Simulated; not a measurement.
Input:

Input:
```yaml
crystal:
  periodic: [false, false, false]
  atoms:
    - {symbol: Cu, position_ang: [-0.00000000, -0.00000000, -0.05332008]}
    - {symbol: H, position_ang: [0.00000000, 0.00000000, 1.54628228]}
basis:
  gaussian:
    orbitals: def2-SVPD
total_charge: -1
magnetization: {spin_polarized: true, initial_magnetization: 1}
correlation: {method: ccsd_t, electrons: outside_noble_gas}
```

Problem. Which total energy does the run end on?

Solution. -1639.55848 Eh (CCSD(T)/def2-SVPD). The basis has 42 functions.

This state (charge -1, doublet) is run at the relaxed geometry of the species with charge 0 and multiplicity 3.
